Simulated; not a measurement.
The thorium ion Th64+, configuration [Ar] 3d8. Calculated with a radial shooting solver on a logarithmic mesh with Libxc functionals: scalar-relativistic Kohn-Sham, BLYP, spin-polarised, spherical densities, finite nucleus; open shells are filled with parallel spins first (spin-orbit coupling, left out, can overturn this in heavy ions); Fermi nuclear charge, rms radius 5.7848 fm.

Normalised radial functions P(r) = r R(r), r in bohr:

```
   r/bohr * 3s up, o 3p up, + 3d down (the largest magnitude, 2.9, reaches the edge; | marks zero, & curves that meet)
0.0008561                             &    *
 0.001179                             &     *
 0.001637                             &      *
 0.002254                             +o      *
 0.003129                             +o       *
 0.004309                             + o       *
 0.005934                             +  o      *
 0.008237                             +    o   *
  0.01134                             |+    *o
  0.01575                             |&         o
  0.02169                      *      |  +          o
   0.0301               *             |    +          o
  0.04146             *               |         +   o
  0.05709                    *        |     o         +
  0.07925                    o        |      *              +
   0.1091       o                     |                      *  +
   0.1515   o                         |                      +   *
   0.2086           o                 |             +  *
   0.2896                       o     |    +*
   0.3989                            o|&
```

3s up: eigenvalue -9027.7 eV, 2 radial nodes at r = 0.0163, 0.0701 bohr, <r> = 0.149 bohr, 90 % of the charge inside 0.217 bohr. 3p up: eigenvalue -8089.4 eV, 1 radial node at r = 0.0659 bohr, <r> = 0.151 bohr, 90 % of the charge inside 0.224 bohr. 3d down: eigenvalue -7297.2 eV, 0 radial nodes, <r> = 0.136 bohr, 90 % of the charge inside 0.208 bohr.

The calculation behind this took 0.14 s on one thread (processor not recorded).
